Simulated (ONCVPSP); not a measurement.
**Pseudopotential generation for Sm: ONCV, PBE, scalar-relativistic.**

- Element: Sm (Z = 62)
- Generator: ONCVPSP 4.0.1
- Type: optimised norm-conserving Vanderbilt (ONCV)
- Functional: PBE
- Relativity: scalar-relativistic
- Frozen core: [Xe]
- Valence charge: 8
- Reference configuration: 4f5 5d1 6s2
- Partial waves: 6s: rc 2.95 bohr, ncon 4, nbas 7, qcut 2.7 1/bohr, 1 projector; p scattering state at 0.44 Ha: rc 3.25 bohr, ncon 4, nbas 9, qcut 2.6 1/bohr, 3 projectors, debl 2.6 Ha; 5d: rc 2.80 bohr, ncon 4, nbas 8, qcut 5.3 1/bohr, 2 projectors, debl 1.3 Ha; 4f: rc 1.55 bohr, ncon 5, nbas 10, qcut 13.4 1/bohr, 2 projectors, debl 2.1 Ha
- Local potential: polynomial inside 1.40 bohr (lpopt 5, dvloc0 4 Ha)
- Core correction: none

In the p channel the program set the typed energies aside and used 0.050, 2.650, 5.250 Ha.

All-electron outer shells of the reference configuration (PBE, scalar-relativistic, ld1.x):

| shell | level (eV) | outermost node (bohr) | outermost maximum (bohr) |
| --- | --- | --- | --- |
| 5p | -26.00 | 0.73 | 1.42 |
| 4f | -7.96 | – | 0.61 |
| 6s | -3.99 | 1.67 | 3.48 |
| 5d | -2.74 | 0.83 | 2.01 |

Results:

- Cutoffs needed: 69 Ha and 76 Ha (the cutoffs (Ha) at which the residual kinetic energy of the hardest occupied pseudo-wave falls to 1 and 0.1 mHa per electron)
- Ghost test: ghosts flagged at negative energy: s at -92.7 eV; GHOST(+) flagged for p at 93.7 eV; a true bound ghost makes a file unfit for plane-wave use
- Configuration tests: 3 of 4 tests not solved or not reliable

Generation and tests took about 6.3 s on one core of a shared server CPU.
